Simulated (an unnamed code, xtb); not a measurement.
Species: sum formula AlBr2F, charge 0, multiplicity 1. SMILES: [Br][Al]([Br])[F]

Atoms: F1, Al2, Br3, Br4. Bonds: F1-Al2, Al2-Br3, Al2-Br4.

Optimised bond lengths (Å) and angles (degrees) at several levels: GFN-FF with xtb; SVWN5/def2-TZVP with the unnamed code; B3LYP-D3(BJ)/def2-TZVP with the unnamed code; PBE0/def2-TZVP with the unnamed code; wB97X-V/def2-TZVP with the unnamed code.

```tsv
coordinate	GFN-FF	SVWN5/def2-TZVP	B3LYP-D3(BJ)/def2-TZVP	PBE0/def2-TZVP	wB97X-V/def2-TZVP
F1-Al2	1.705	1.633	1.640	1.634	1.639
Al2-Br3	2.339	2.210	2.232	2.223	2.220
F1-Al2-Br3	120.5	118.9	118.9	118.9	119.0
Br3-Al2-Br4	119.0	122.2	122.1	122.2	122.1
```
